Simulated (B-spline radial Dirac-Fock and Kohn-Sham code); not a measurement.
Elastic scattering of 150 keV electrons by the free francium atom

Method: relativistic (Dirac) partial waves in the static field of the Dirac-Fock atom with Furness-McCarthy exchange, without polarisation or absorption potentials. Computed with a radial finite-basis atomic code.

The run's input, task.json:

```json
{"items": [{
  "Z": 87,
  "q": 0,
  "cfg": [[1, 0, 2], [2, 0, 2], [2, 1, 6], [3, 0, 2], [3, 1, 6], [3, 2, 10], [4, 0, 2], [4, 1, 6], [4, 2, 10], [4, 3, 14], [5, 0, 2], [5, 1, 6], [5, 2, 10], [6, 0, 2], [6, 1, 6], [7, 0, 1]],
  "A": 223,
  "rrms": 5.6951,
  "do": "elastic",
  "energies": [[150000.0, 0]],
  "theta": [0, 10, 20, 30, 40, 50, 60, 70, 80, 90, 100, 110, 120, 130, 140, 150, 160, 170, 180]
}]}
```

Command: `python xray2_run.py task.json out`

```
θ (°)  dσ/dΩ (a₀²/sr)  Sherman function
    0            1840             0.000
   10           0.188             0.001
   20          0.0162             0.011
   30         0.00388             0.025
   40         0.00148             0.026
   50        0.000739             0.000
   60        0.000437            -0.053
   70        0.000286            -0.127
   80        0.000200            -0.212
   90        0.000148            -0.299
  100        0.000113            -0.379
  110        8.97e-05            -0.442
  120        7.34e-05            -0.481
  130        6.19e-05            -0.488
  140        5.38e-05            -0.457
  150        4.82e-05            -0.387
  160        4.45e-05            -0.281
  170        4.25e-05            -0.148
  180        4.18e-05             0.000
```

The total elastic cross section is 0.807 a₀², the first transport cross section 0.00333 a₀² and the second, weighted with (3/2) sin²θ, 0.00747 a₀². The mean deflection is ⟨1 − cos θ⟩ = 0.00413, and 0.062 % of the collisions scatter beyond 90°.

Phase shifts modulo π (rad) for κ = −1 to −5: 1.032, -0.096, -0.630, -0.972, -1.220.
